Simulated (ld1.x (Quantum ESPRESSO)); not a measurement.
# What one change does to a pseudopotential (U, TM)

U, norm-conserving Troullier–Martins (Kleinman–Bylander form), made with ld1.x (Quantum ESPRESSO) 7.5 (PBE, scalar-relativistic). Core [Xe] 4f14 5d10 6s2, reference 5f3 6p6 6d1.5 7s1.5 7p0. Waves: 6p (bound): rc 1.65 bohr; 6d (bound): rc 3.25 bohr; 5f (bound): rc 1.40 bohr; 7s (bound): rc 2.60 bohr. Local part: the s channel. Core correction: none.

Change: all radii scaled by about 1.27 (s 3.30, p 2.10, d 4.12, f 1.78 bohr).

Cutoffs: the cutoffs (Ry, on a coarse ladder) from which the occupation-weighted sum of valence levels, in a spherical-Bessel basis at the reference potential, stays within 10 and 1 mRy of its value at 400 Ry; they do not see the model core or the augmentation charge, which bear on the density cutoff. Errors are all-electron minus pseudo energies relative to the spin-unpolarised reference configuration.

Problem. How do hardness, ghosts and transferability respond?

Solution. The potential gets softer (110 Ry and 140 Ry → 90 Ry and 100 Ry); of the 7 tests that both files solve, the error grows in 3 and shrinks in 4 by more than 15 % and 0.3 meV (median size 6.3 → 16.9 meV); neither file shows a bound ghost at the reference potential, the only one tested. A larger radius leaves more room for a smooth pseudo-wave, so fewer plane waves are needed.

```csv
quantity,base,changed
"cutoff, loose",110 Ry,90 Ry
"cutoff, tight",140 Ry,100 Ry
loose cutoff by channel (10 mRy a level),"p 25 Ry, d 8 Ry, f 100 Ry, s 10 Ry","p 21 Ry, d 8 Ry, f 80 Ry, s 6 Ry"
bound ghosts,none,none
"error for 5f3 6p6 6d1 7s2 7p0, meV [ΔE -0.97 eV]",-0.4,-0.8
"error for 5f3 6p6 6d1 7s1 7p0, meV [ΔE 5.74 eV]",+6.3,-2.0
"error for 5f3 6p6 6d1 7s0 7p0, meV [ΔE 17.78 eV]",-5.8,-17
"error for 5f3 6p6 6d1 7s1.5 7p0, meV [ΔE 1.75 eV]",+1.9,-0.3
"error for 5f2 6p6 6d1 7s2 7p0, meV [ΔE 7.53 eV]",+515,-272
"error for 5f2 6p6 6d0 7s0 7p0, meV [ΔE 68.60 eV]",-398,-174
"error for 5f4 6p6 6d0 7s2 7p0, meV [ΔE -1.07 eV]",-157,-190
```

Base: These tests converged, but a pseudo level misses the all-electron one widely, so the file describes the atom poorly there or has found another state: 5f2 6p6 6d0 7s0 7p0: empty 7s by 5.3 eV (a node warning on the way).

Cost: of two timed runs behind this, the shorter took 7.7 s of wall time and the longer 8.3 s, on one thread (processor not recorded).
